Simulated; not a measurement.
A geometry optimisation was started from the structure below. C2H7FSi (intended: SMILES FCC[SiH3]), torsions set: F1-C2-C3-Si4 = 180 deg, C2-C3-Si4-H9 = 120 deg.

```xyz
11

F     -0.8656     2.2508    -0.9223
C     -0.7044     0.8821    -0.7956
C      0.2668     0.5638     0.3360
Si     0.5061    -1.2855     0.5325
H     -0.3340     0.4619    -1.7550
H     -1.6917     0.4268    -0.5708
H     -0.1311     0.9708     1.2894
H      1.2503     1.0364     0.1301
H      1.9232    -1.6233     0.3328
H     -0.3131    -1.9944    -0.4618
H      0.0935    -1.6892     1.8847
```
Charge 0, spin multiplicity 1.

### Question
Describe the outcome of relaxing it with PBE0/def2-TZVP, restricted.

### Answer
After 6 energy evaluations the energy has fallen by 0.050 eV and the intended bonds are there. The end point (Cs): first-order saddle, 124i cm⁻¹. The set torsions now read -180, 120°. The lowest imaginary mode moves mainly H9, H11, H10. The symmetry of the start probably held the run here.
Pushed off the saddle, the structure relaxes by a further 0.057 eV and now the bonds are those of the previous point (now against before: another conformation, C–C–Si–H torsions 60/180° against 0/120°). The end point (Cs): minimum. The set torsions now read 180, 60°.

Final geometry:
```xyz
11

F     -0.7990     2.2794    -0.9310
C     -0.5290     0.9186    -0.9006
C      0.0664     0.5281     0.4259
Si     0.4692    -1.3050     0.5693
H      0.1562     0.7075    -1.7277
H     -1.4738     0.3984    -1.0872
H     -0.6272     0.7902     1.2315
H      0.9871     1.0955     0.5970
H      1.4517    -1.7076    -0.4731
H     -0.7600    -2.1252     0.3954
H      1.0476    -1.5803     1.9097
```

Bonds are judged by distance (1.2 times the sum of covalent radii, 1.32 for bridging hydrogen, 1.5 where pieces are held stiffly; atoms across a flat four-ring of two O, N, S or halogen bridges, and doubly bridged s-block atoms, are not joined).
